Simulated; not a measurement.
Input (B3LYP-D3(BJ)/def2-TZVP):

Input:
```yaml
crystal:
  periodic: [false, false, false]
  atoms:
    - {symbol: O, position_ang: [0.53347040, 0.65404973, 0.02910143]}
    - {symbol: H, position_ang: [-0.33861453, 0.19556501, 0.01957614]}
    - {symbol: H, position_ang: [1.21749158, -0.01693398, -0.00090974]}
    - {symbol: H, position_ang: [-1.42254556, -0.77641922, -0.02145588]}
basis:
  gaussian:
    orbitals: def2-TZVP
hamiltonian:
  xc: b3lyp
  dispersion: d3bj
magnetization: {spin_polarized: true, initial_magnetization: 1}
relax: {f_tol: 0.002, max_steps: 150}
```

End of the output:

```
these checks for a lower state are left out or cut short: starts, cluster_reference, orbital_swaps, neighbouring_geometries, increment
integrals: 0.00 GiB planned
283 factors; their error is unknown
mean field: 0.09 GiB planned
mean field -2094.33380523 eV, -76.9653477516 hartree, gradient 1.2e-5 eV, S^2 0.750127; 0 other end points of the search recorded, 0 dependent functions left out
the calculation of the forces begins
reference -2094.33398528 eV, -76.9653543685 hartree; 6, 5 occupied and 43, 44 virtual orbitals, 283 factors
relax step  10: F+E_penalty+E_count = -2094.36093203 eV  Δ(F+E_penalty+E_count) = -1.389e-6 eV  max|allowed force component| = 1.254e-3 eV/Å  Δτ_max = 0.0019 Å  (20 SCF iters, accepted)
these checks for a lower state are left out or cut short: starts, cluster_reference, orbital_swaps, neighbouring_geometries, increment
integrals: 0.00 GiB planned
283 factors; their error is unknown
mean field: 0.09 GiB planned
mean field -2094.33379995 eV, -76.9653475578 hartree, gradient 8.1e-6 eV, S^2 0.750127; 0 other end points of the search recorded, 0 dependent functions left out
the calculation of the forces begins
reference -2094.33397999 eV, -76.9653541739 hartree; 6, 5 occupied and 43, 44 virtual orbitals, 283 factors
relax step  11: F+E_penalty+E_count = -2094.36093399 eV  Δ(F+E_penalty+E_count) = -1.961e-6 eV  max|allowed force component| = 4.866e-3 eV/Å  Δτ_max = 0.0044 Å  (27 SCF iters, accepted)
these checks for a lower state are left out or cut short: starts, cluster_reference, orbital_swaps, neighbouring_geometries, increment
integrals: 0.00 GiB planned
283 factors; their error is unknown
mean field: 0.09 GiB planned
mean field -2094.33377638 eV, -76.9653466915 hartree, gradient 8.1e-6 eV, S^2 0.750128; 0 other end points of the search recorded, 0 dependent functions left out
the calculation of the forces begins
reference -2094.33395635 eV, -76.9653533055 hartree; 6, 5 occupied and 43, 44 virtual orbitals, 283 factors
relax step  12: F+E_penalty+E_count = -2094.36093619 eV  Δ(F+E_penalty+E_count) = -2.198e-6 eV  max|allowed force component| = 3.233e-3 eV/Å  Δτ_max = 0.0081 Å  (28 SCF iters, accepted)
these checks for a lower state are left out or cut short: starts, cluster_reference, orbital_swaps, neighbouring_geometries, increment
integrals: 0.00 GiB planned
283 factors; their error is unknown
mean field: 0.09 GiB planned
mean field evaluation 96: about -2094.3338 eV, gradient 3.5e-4 eV
mean field -2094.33376245 eV, -76.9653461796 hartree, gradient 1.3e-5 eV, S^2 0.750129; 0 other end points of the search recorded, 0 dependent functions left out
the calculation of the forces begins
reference -2094.33394240 eV, -76.9653527927 hartree; 6, 5 occupied and 43, 44 virtual orbitals, 283 factors
relax step  13: F+E_penalty+E_count = -2094.36093641 eV  Δ(F+E_penalty+E_count) = -2.222e-7 eV  max|allowed force component| = 6.745e-4 eV/Å  Δτ_max = 0.0019 Å  (20 SCF iters, accepted)
integrals: 0.00 GiB planned
283 factors; their error is unknown
mean field: 0.09 GiB planned
mean field -2094.33376245 eV, -76.9653461796 hartree, gradient 1.4e-5 eV, S^2 0.750129; 1 other end points of the search recorded, 0 dependent functions left out
the calculation of the forces begins
reference -2094.33394240 eV, -76.9653527927 hartree; 6, 5 occupied and 43, 44 virtual orbitals, 283 factors
Total energy: -2094.36111636 eV, -76.9663514172 hartree
Atom 0 at     0.695966     0.755490     0.034690 Å, force     0.000362     0.000403     0.000012 eV/Å
Atom 1 at    -0.163335     0.319081     0.021643 Å, force    -0.000675    -0.000250    -0.000004 eV/Å
Atom 2 at     1.341497     0.042024     0.000752 Å, force     0.000298    -0.000172    -0.000009 eV/Å
Atom 3 at    -1.884325    -1.060334    -0.030773 Å, force     0.000015     0.000019    -0.000000 eV/Å
Dipole moment:    -0.094542    -0.435142    -0.017757 e Å
```
